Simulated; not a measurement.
All-electron atom: Rn4+ in [Hg] 6p2 (the NIST ground configuration). Calculated with a radial shooting solver on a logarithmic mesh with Libxc functionals: scalar-relativistic Kohn-Sham, BLYP, spin-polarised, spherical densities, finite nucleus; open shells are filled with parallel spins first (spin-orbit coupling, left out, can overturn this in heavy ions); Fermi nuclear charge, rms radius 5.6915 fm.

Local quantities along the radius. ELF = 1/(1 + alpha^2) is the electron localisation function; alpha = (tau - tau_W)/tau_unif compares the Pauli kinetic energy density with that of the uniform gas (summed over spins); -r V(r) is the screened charge that the Kohn-Sham potential of spin up presents (atomic units); r v_xc is r times the local exchange-correlation potential of spin up (hartree bohr). tau is taken from the large components.

r (bohr)	ELF	alpha	-r V(r)	r v_xc
0.0006835	1.000	0.01975	85.67	-0.1325
0.0009337	1.000	0.02144	85.51	-0.1503
0.001276	0.999	0.02406	85.31	-0.1742
0.001743	0.999	0.02816	85.03	-0.2055
0.002381	0.999	0.03479	84.65	-0.2449
0.003253	0.998	0.04609	84.14	-0.2922
0.004443	0.996	0.06683	83.45	-0.3459
0.00607	0.988	0.1086	82.55	-0.4025
0.008293	0.961	0.2026	81.36	-0.4556
0.01133	0.843	0.4318	79.82	-0.4978
0.01548	0.533	0.9354	77.84	-0.5265
0.02115	0.335	1.409	75.32	-0.5596
0.02889	0.477	1.048	72.22	-0.6653
0.03947	0.715	0.6315	68.41	-0.8164
0.05392	0.688	0.6742	63.79	-0.8977
0.07366	0.391	1.247	58.35	-0.9042
0.1006	0.466	1.071	52.18	-1.032
0.1375	0.709	0.6399	45.40	-1.223
0.1878	0.443	1.121	38.16	-1.170
0.2566	0.392	1.245	30.80	-1.225
0.3505	0.716	0.6303	23.81	-1.482
0.4789	0.504	0.9923	17.79	-1.342
0.6542	0.360	1.333	13.08	-1.210
0.8938	0.666	0.7076	9.550	-1.290
1.221	0.501	0.9984	7.080	-1.144
1.668	0.414	1.189	5.726	-1.019
2.279	0.611	0.7976	5.051	-0.8831
3.113	0.421	1.174	4.625	-0.6060
4.253	0.034	5.326	4.351	-0.3497
5.811	0.000	73.14	4.177	-0.1773

On this mesh the ELF has minima near r = 0.021, 0.086, 0.22, 0.56, 1.4 bohr, which separate the shells, and maxima near 0.046 (0.74), 0.14 (0.71), 0.35 (0.72), 0.89 (0.67), 2.3 (0.61).

Timing: the calculation behind this took 0.29 s on one thread of Arm Neoverse V2. The host was shared with other jobs, which can slow a run.
